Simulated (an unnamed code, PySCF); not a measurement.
The pair A = H2 (SMILES [H][H]) (first 2 atoms), B = C3H6O (SMILES CC(C)=O); geometry from B3LYP-D3(BJ)/def2-TZVP.
(charge 0, multiplicity 1):
```xyz
12

H     -0.34820    -0.23172    -0.37030
H     -0.25523    -0.43205     0.34241
C      0.47785    -0.27660     5.14180
C      0.28825     0.02247     3.67150
C      0.35029     1.47823     3.26713
O      0.09688    -0.85735     2.86396
H      1.46926     0.05266     5.46381
H     -0.24951     0.27831     5.73944
H      0.36991    -1.34316     5.32350
H      0.25221     1.57435     2.18874
H     -0.45184     2.03452     3.75927
H      1.29207     1.92417     3.59618
```

Cores are frozen in the correlated methods.

The values were computed with the unnamed code (Gaussian orbitals); PySCF for the dispersion terms.

The monomers are drawn apart, rigid, along the line of their centres of mass. Counterpoise-corrected interaction energies (kcal/mol):

```tsv
level	R = 4.859 Å	R = 5.891 Å
PBE/def2-TZVPPD	-0.3545	-0.1144
PBE-D3(BJ)/def2-TZVPPD	-0.4842	-0.1548
wB97M-V/def2-TZVPPD	-0.3757	-0.1401
CCSD(T)/aug-cc-pVDZ	-0.3567	-0.1295
```

Q: R is the distance of the centres of mass. Find the local exponent m of E ∝ R⁻ᵐ between the two points.

A: 
m = ln(E₁/E₂)/ln(R₂/R₁): PBE/def2-TZVPPD 5.9; PBE-D3(BJ)/def2-TZVPPD 5.9; wB97M-V/def2-TZVPPD 5.1; CCSD(T)/aug-cc-pVDZ 5.3. For scale, two fixed dipoles give m = 3, dipole and quadrupole 4, quadrupoles 5, and dispersion or dipole-induced dipole 6 at long range; at these distances several terms mix, and what is left of overlap and damping shifts m, so it need not match one of them.

The unnamed code is a quantum-chemistry and plane-wave program.
